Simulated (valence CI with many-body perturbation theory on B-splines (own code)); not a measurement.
# Mc42+: magnetic and hyperfine properties of the levels

Computed by valence CI with perturbative core correlation (CI+MBPT): five valence electrons over a frozen Dirac-Fock core [Xe] 4f14, radial functions for each j: 7 s, 7 p, 8 d, 6 f, 4 g, 1 h, with the one-electron correlation potential Σ1 (screened to all orders), the two-electron term Σ2, the three-electron term Σ3, Breit, model QED; selected single and double excitations, second order for the rest, scaled by the run's own slope (own B-spline code, finite nucleus).

The last digits are not significant, and no measured levels were compared; by estimate large intervals hold to a few tenths of a per cent, small ones and those within an open d or f shell to about a per cent. Excitations out of the core, of the other parity, are not computed and may begin above about 140 eV (a cautious bound); beyond it only levels of the ground parity were kept, without lifetimes. The start configuration was taken from a lighter ion of the sequence.

A/g_I is the dipole constant over the nuclear g factor μ/I (μ in nuclear magnetons, uniformly magnetised nucleus), B/Q the quadrupole constant per barn. Both hold the static response of the core; the bare values leave it out. Large factors of s and p1/2 electrons are usually good to 5 to 10 %; those of open d and f shells near neutrality can be off by tens of per cent, and small factors of p3/2, d and f electrons come from cancelling terms and can be off by a factor of two or in sign, in half-filled shells by more. B is blank for J = 1/2, where it vanishes, and for nearly pure S terms. Energies count from the lowest level.

Levels are named by their leading jj configuration (3d3/2^4 stands for four electrons in 3d with j = 3/2), which in mixed levels can hold well under half, so a name can repeat and another be missing. Letters in brackets count levels of one name in rising energy.

| Level | E (cm⁻¹) | g | A/g_I (MHz) | A/g_I bare | B/Q (MHz/b) | B/Q bare |
| --- | --- | --- | --- | --- | --- | --- |
| (5d3/2^4 5d5/2) J=5/2 | 0 | 1.234 | 9860 | 14800 | 34600 | 30500 |
| (5d3/2^3 5d5/2^2) J=5/2 [a] | 337990 | 1.326 | 2200 | 7480 | 9710 | 8100 |
| (5d3/2^3 5d5/2^2) J=7/2 [a] | 368960 | 1.176 | 12700 | 16500 | 43800 | 40100 |
| (5d3/2^3 5d5/2^2) J=3/2 [a] | 373520 | 1.119 | 18900 | 23200 | 32200 | 29400 |
| (5d3/2^3 5d5/2^2) J=11/2 | 377030 | 1.095 | 19500 | 23000 | -9780 | -10600 |
| (5d3/2^3 5d5/2^2) J=9/2 | 389450 | 1.132 | 16400 | 20100 | 40400 | 36700 |
| (5d3/2^3 5d5/2^2) J=5/2 [b] | 399230 | 1.123 | 17300 | 21100 | -3860 | -3240 |
| (5d3/2^3 5d5/2^2) J=7/2 [b] | 410050 | 1.058 | 22500 | 25800 | -49300 | -45200 |
| (5d3/2^3 5d5/2^2) J=1/2 | 411210 | 1.705 | -23300 | -14000 |  |  |
| (5d3/2^3 5d5/2^2) J=3/2 [b] | 460320 | 0.812 | 40200 | 41400 | -46300 | -42600 |
| (5d3/2^2 5d5/2^3) J=5/2 [a] | 703280 | 1.350 | -1100 | 3680 | 1100 | 1020 |
| (5d3/2^2 5d5/2^3) J=7/2 [a] | 728810 | 1.213 | 10000 | 14100 | -324 | -293 |
| (5d3/2^2 5d5/2^3) J=11/2 | 733970 | 1.099 | 18800 | 22100 | 160 | 174 |
| (5d3/2^2 5d5/2^3) J=9/2 [a] | 737280 | 1.147 | 15100 | 18800 | -2000 | -1840 |
| (5d3/2^2 5d5/2^3) J=1/2 [a] | 746700 | 0.414 | 72300 | 71400 |  |  |
| (5d3/2^2 5d5/2^3) J=13/2 | 751320 | 1.072 | 20900 | 24100 | -64.9 | -23.0 |
| (5d3/2^2 5d5/2^3) J=3/2 [a] | 753420 | 1.161 | 14300 | 18200 | -205 | -303 |
| (5d3/2^2 5d5/2^3) J=5/2 [b] | 755190 | 1.020 | 24800 | 27700 | -2390 | -2070 |
| (5d3/2^2 5d5/2^3) J=9/2 [b] | 773030 | 1.108 | 18200 | 21600 | 584 | 554 |
| (5d3/2^2 5d5/2^3) J=7/2 [b] | 777880 | 0.988 | 27400 | 30100 | -899 | -763 |
| (5d3/2^2 5d5/2^3) J=5/2 [c] | 780860 | 1.057 | 22100 | 25100 | 1660 | 1400 |
| (5d3/2^2 5d5/2^3) J=3/2 [b] | 781050 | 0.871 | 36200 | 38000 | 2350 | 2270 |
| (5d3/2^2 5d5/2^3) J=1/2 [b] | 797930 | 1.739 | -29800 | -21800 |  |  |
| (5d3/2^2 5d5/2^3) J=7/2 [c] | 801460 | 1.032 | 24100 | 27100 | 294 | 221 |
| (5d3/2^2 5d5/2^3) J=9/2 [c] | 824170 | 1.105 | 18400 | 21800 | 5390 | 5130 |
| (5d3/2^2 5d5/2^3) J=3/2 [c] | 859050 | 1.183 | 12400 | 16400 | -4580 | -4260 |
| (5d3/2^2 5d5/2^3) J=5/2 [d] | 873310 | 1.181 | 12600 | 16500 | 4210 | 4030 |
| (5d3/2 5d5/2^4) J=5/2 [a] | 1101500 | 1.270 | 4550 | 8510 | -11400 | -9720 |
| (5d3/2 5d5/2^4) J=7/2 [a] | 1128300 | 1.185 | 12300 | 16300 | -46100 | -42200 |
| (5d3/2 5d5/2^4) J=3/2 [a] | 1133800 | 1.038 | 22000 | 24200 | -33000 | -30200 |
| (5d3/2 5d5/2^4) J=11/2 | 1136500 | 1.080 | 20100 | 23200 | 9510 | 10400 |
| (5d3/2 5d5/2^4) J=9/2 | 1151000 | 1.122 | 16900 | 20300 | -44100 | -40100 |
| (5d3/2 5d5/2^4) J=5/2 [b] | 1162300 | 1.113 | 17500 | 20900 | 6310 | 5630 |
| (5d3/2 5d5/2^4) J=7/2 [b] | 1170700 | 1.031 | 23700 | 26400 | 52500 | 48200 |
| (5d3/2 5d5/2^4) J=1/2 | 1182900 | 1.460 | -14300 | -11300 |  |  |
| (5d3/2 5d5/2^4) J=3/2 [b] | 1229600 | 0.848 | 39100 | 41100 | 49800 | 45900 |
| (5d5/2^5) J=5/2 | 1522000 | 1.171 | 12300 | 15600 | -40500 | -36200 |

Time and hardware: the calculation behind this took 8.5 min of wall time on one thread of Intel Xeon at 2.3 GHz. The host was shared with other jobs, which can slow a run.
